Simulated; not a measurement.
All-electron atom: the protactinium ion Pa3+ in [Rn] 5f2 (the NIST ground configuration). Method: scalar-relativistic Kohn-Sham, r2SCAN, spin-polarised, spherical densities, finite nucleus; open shells are filled with parallel spins first (spin-orbit coupling, left out, can overturn this in heavy ions); meta-GGA in the generalised Kohn-Sham scheme; Fermi nuclear charge, rms radius 5.6995 fm; computed with a radial shooting solver on a logarithmic mesh with Libxc functionals.

Unscreened Slater integrals over Kohn-Sham orbitals (eV). They are taken over the spin-up orbitals.

integral    value
F0(5f,5f)  16.818
F2(5f,5f)  8.2809
F4(5f,5f)  5.3515
F6(5f,5f)  3.9053
F0(5f,6p)  14.617
F2(5f,6p)  6.9025
G2(5f,6p)  5.0955
G4(5f,6p)  3.6934
F0(5f,6s)  16.386
G3(5f,6s)  5.5923
F0(5f,5d)  20.241
F2(5f,5d)  9.1712
F4(5f,5d)  5.7725
G1(5f,5d)  10.539
G3(5f,5d)  6.4649
G5(5f,5d)  4.5942
F0(6p,6p)  13.479
F2(6p,6p)  7.4131
F0(6p,6s)  14.597
G1(6p,6s)  9.2330
F0(6p,5d)  16.374
F2(6p,5d)  5.5358
G1(6p,5d)  1.6905
G3(6p,5d)  1.6041
F0(6s,6s)  16.213
F0(6s,5d)  19.072
G2(6s,5d)  3.3450
F0(5d,5d)  26.941
F2(5d,5d)  14.287
F4(5d,5d)  9.7181

Derived for the open shells (J is the average intra-shell exchange parameter used in DFT+U). 5f: F4/F2 = 0.646, F6/F2 = 0.472, J = (286 F2 + 195 F4 + 250 F6)/6435 = 0.6819 eV.

Time and hardware: the run behind this took 0.31 s of wall time on one thread (processor not recorded).
